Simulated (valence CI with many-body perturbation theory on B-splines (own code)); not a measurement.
# Hyperfine factors and g values of Ra6+

Computed by valence CI with perturbative core correlation (CI+MBPT): four valence electrons over a frozen Dirac-Fock core [Xe] 4f14 5d10, radial functions for each j: 11 s, 11 p, 9 d, 7 f, 5 g, 2 h, 1 i, with the one-electron correlation potential Σ1 (screened to all orders), the two-electron term Σ2, the three-electron term Σ3, Breit, model QED; selected single and double excitations, second order for the rest, scaled by the run's own slope (own B-spline code, finite nucleus).

With an open or low-lying f shell, different configurations can be misplaced against each other by up to about 5,000 cm⁻¹. No measured spectrum was set against this ion. As an estimate, levels hold to about 250 cm⁻¹ or 0.2 % of their energy and the worst to 1 %, as in measured heavy ions of charge 2 to 7; those with d or f electrons hold less well. Core correlation moves these levels by up to 16000 cm⁻¹, and in measured spectra 5 to 20 % of such shifts remained as error; rates that hang on mixing are uncertain with them. The list stops below the first excitations out of the core.

A/g_I is the dipole constant over the nuclear g factor μ/I (μ in nuclear magnetons, uniformly magnetised nucleus), B/Q the quadrupole constant per barn. Both hold the static response of the core; the bare values leave it out. Large factors of s and p1/2 electrons are usually good to 5 to 10 %; those of open d and f shells near neutrality can be off by tens of per cent, and small factors of p3/2, d and f electrons come from cancelling terms and can be off by a factor of two or in sign, in half-filled shells by more. B is blank for J = 1/2, where it vanishes, and for nearly pure S terms. Energies count from the lowest level. Levels with J = 0 are left out.

Levels are named by their leading jj configuration (3d3/2^4 stands for four electrons in 3d with j = 3/2), which in mixed levels can hold well under half, so a name can repeat and another be missing. Letters in brackets count levels of one name in rising energy.

```
                     Level  E (cm⁻¹)      g  A/g_I (MHz)  A/g_I bare  B/Q (MHz/b)  B/Q bare
    (6s^2 6p1/2 6p3/2) J=1     52460  1.501        -7760       -7650         3770      3280
    (6s^2 6p1/2 6p3/2) J=2     58704  1.204        13000       11800         4910      4240
        (6s^2 6p3/2^2) J=2    116610  1.296         2930        2450         2390      2120
    (6s 6p1/2^2 6p3/2) J=2    175140  1.684        41400       37700         4560      3920
    (5f5/2 6s^2 6p1/2) J=3    194740  0.832         7350        6990          414      60.1
    (6s 6p1/2^2 6p3/2) J=1    195320  0.937       -32500      -30200         6140      5400
    (5f7/2 6s^2 6p1/2) J=3    201870  1.173        -4940       -4350         -476      -811
    (5f5/2 6s^2 6p1/2) J=2    203820  0.840        -6530       -5810         -598      -754
    (5f7/2 6s^2 6p1/2) J=4    204030  1.099         5450        5220        -1080     -1390
(6s 6p1/2 6p3/2^2) J=2 [a]    221870  1.467        23100       21100         4130      3590
    (6s^2 6p1/2 6d3/2) J=2    225580  0.809        11500       10600          408      88.8
    (6s 6p1/2 6p3/2^2) J=3    232660  1.286        26900       24800        -2380     -2220
    (6s^2 6p1/2 6d3/2) J=1    243290  0.957       -12100      -11500         -618      -634
    (6s^2 6p1/2 6d5/2) J=2    248350  1.178        -5560       -5220         1570      1190
    (6s^2 6p1/2 6d5/2) J=3    248610  1.159        15800       14600         3040      2460
    (5f5/2 6s^2 6p3/2) J=3    253600  0.957          798         742         -834      -912
(6s 6p1/2 6p3/2^2) J=1 [a]    256360  1.208        30300       28000        -6390     -5610
    (5f7/2 6s^2 6p3/2) J=4    256850  1.166          891         935         2180      1660
    (5f7/2 6s^2 6p3/2) J=5    259020  1.200         1010         979         8570      7020
    (5f5/2 6s^2 6p3/2) J=2    260750  0.975          184         294        -3640     -3210
    (5f7/2 6s^2 6p3/2) J=3    260970  1.203          255         433        -3910     -3590
(6s 6p1/2 6p3/2^2) J=2 [b]    261040  1.170         4540        4010         -654      -678
    (5f5/2 6s^2 6p3/2) J=1    264050  0.498        -1900       -1220         1000       790
(6s 6p1/2 6p3/2^2) J=1 [b]    264810  1.405        17400       15700         1790      1510
    (5f5/2 6s^2 6p3/2) J=4    269340  1.034         1080        1010         5910      4840
    (5f7/2 6s^2 6p3/2) J=2    273900  1.017         -991        -527         2850      2240
       (6s^2 6p1/2 7s) J=1    280790  1.345        47200       44100         -296      -261
    (6s^2 6p3/2 6d5/2) J=2    292310  1.310        17100       15700        -5910     -5230
    (6s^2 6p3/2 6d5/2) J=4    296090  1.250         1130         911         8930      7400
    (6s^2 6p3/2 6d3/2) J=2    298170  1.070          463         186         -815      -738
    (6s^2 6p3/2 6d3/2) J=3    299430  1.177         3120        2670         4430      3710
    (6s^2 6p3/2 6d3/2) J=1    299850  1.142         3550        2970        -2770     -2310
    (6s^2 6p3/2 6d5/2) J=1    316310  1.231        -8710       -8130         58.6     -21.3
    (6s^2 6p3/2 6d5/2) J=3    316410  1.122         4270        3900         2870      2260
    (5f5/2 6s 6p1/2^2) J=2    316880  0.552       -23500      -21400         -844      -998
```

Time and hardware: the calculation behind this took 7 min of wall time on one thread of Intel Xeon at 2.3 GHz. The host was shared, so the time is rough.
